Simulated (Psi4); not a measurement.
Here is a job for Psi4.
```
memory 2 GB

molecule mol {
1 1
O    -1.054347   -0.407455   -0.125618
C    -0.104443    0.404061   -0.046834
O     1.111948    0.184612    0.151448
H    -0.915581   -1.376923   -0.029918
H    -0.378179    1.463063   -0.169580
H     1.459610   -0.727763    0.273866
}

set {
  basis pcseg-1
  reference rks
}

energy('b3lyp5')
print_variables()
```

Question: What does this run give for the number of basis functions, total energy, nuclear repulsion energy?

Answer: 
```json
{
 "number_of_basis_functions": "57",
 "total_energy": "-189.9239 Eh",
 "nuclear_repulsion_energy": "78.4173 Eh"
}
```
